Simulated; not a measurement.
Reaction (substitution at a C–Ge bond): `[CH3][Ge][O][SiH3]` + `C[O][Sn]([CH3])([F])[SH]` → `C[O][Sn]([CH3])([F])[S]C` + `[SiH3][O][GeH]`

Computed with an electronic-structure code on PBE0-D4/def2-TZVP structures; ΔE is electronic, products minus reactants. CBS: MP2 limit from def2 TZ/QZ plus the TZ coupled-cluster correction, frozen cores. Elements past krypton have def2 core potentials. For Ge, Sn outer-core shells are correlated without core-valence functions, which leaves a few kJ/mol of doubt a bond. Scalar relativity is left out up to krypton. Each species was taken in one conformer, which may not be the lowest.

`[CH3][Ge][O][SiH3]`:

Cartesian coordinates in Å:
```
C -1.164 0.665 1.832
Ge -0.288 1.394 0.209
O 0.259 -0.212 -0.391
Si 1.097 -0.716 -1.707
H -1.942 -0.042 1.528
H -1.607 1.443 2.456
H -0.427 0.105 2.416
H 0.269 -1.673 -2.486
H 1.459 0.433 -2.586
H 2.344 -1.398 -1.271
```

`C[O][Sn]([CH3])([F])[SH]`:

Cartesian coordinates in Å:
```
C -0.112 -0.217 -2.330
O 0.515 -0.549 -1.111
Sn -0.059 0.228 0.579
C 1.119 -0.621 2.111
F 0.315 2.112 0.428
S -2.441 0.210 0.747
H -1.205 -0.277 -2.267
H 0.224 -0.931 -3.087
H 0.161 0.791 -2.663
H 2.043 -0.988 1.666
H 0.577 -1.441 2.580
H 1.337 0.149 2.850
H -2.475 1.532 0.499
```

`C[O][Sn]([CH3])([F])[S]C`:

```xyz
16

C     0.098    0.330   -2.410
O    -0.708   -0.081   -1.329
Sn    0.057   -1.030    0.198
C    -1.551   -1.572    1.460
F     0.858   -2.639   -0.489
S     1.914    0.236    0.982
C     1.076    1.845    1.153
H     1.039    0.791   -2.083
H     0.345   -0.509   -3.070
H    -0.461    1.071   -2.989
H    -2.146   -2.325    0.945
H    -1.161   -1.977    2.393
H    -2.161   -0.692    1.661
H     1.862    2.574    1.354
H     0.563    2.129    0.235
H     0.377    1.849    1.988
```

`[SiH3][O][GeH]`:

```xyz
7

Si   -0.816    0.234    0.602
O     0.277   -0.398   -0.449
Ge    1.931    0.064   -0.952
H    -0.272    1.456    1.260
H    -1.135   -0.776    1.643
H    -2.055    0.590   -0.135
H     2.071   -1.169   -1.970
```

| species | CCSD(T)/CBS(def2) energy (Eh) |
| --- | --- |
| `[CH3][Ge][O][SiH3]` | -2482.07221 |
| `C[O][Sn]([CH3])([F])[SH]` | -867.16788 |
| `C[O][Sn]([CH3])([F])[S]C` | -906.42250 |
| `[SiH3][O][GeH]` | -2442.79250 |

Work out ΔE.

ΔE = (-906.42250) + (-2442.79250) − (-2482.07221) − (-867.16788) = 0.02509 Eh = +0.68 eV.

Largest T1 diagnostic among the species: 0.014.

In def2-TZVPP, CCSD(T) changes the Hartree–Fock value by +0.04 eV (the triples alone add −0.00 eV) and MP2 changes it by +0.07 eV. The D4 term adds −0.04 eV with B3LYP and −0.02 eV with PBE0; it sums over pairs of atoms, weighted by their polarisabilities, and B3LYP, whose exchange is more repulsive, gets the larger term.

B3LYP here is the variant with VWN-RPA as its local correlation; programs differ in this.

Wall-clock times of runs on species here (7 to 16 atoms): PBE0-D4/def2-TZVPP single point (4 runs), 2.2 to 6.5 s each on 2 to 3 threads, plus one NVIDIA H100 GPU for 2 of the runs; CCSD(T)/def2-TZVPP single point (4 runs), 5.5 to 33 s each on 2 to 3 threads, plus one NVIDIA H100 GPU for 3 of the runs; PBE0-D4/def2-TZVP relaxation (4 runs), 17 s to 1.9 min each on 2 to 3 threads, plus one NVIDIA H100 GPU for 2 of the runs; PBE0-D4/def2-TZVP vibrational analysis (3 runs), 73 s to 7.9 min each on 2 to 3 threads, plus one NVIDIA H100 GPU for one of the runs. The processor was AMD EPYC 7R13 (where recorded). Some hosts and some GPUs were shared with other jobs. The program was a development build.
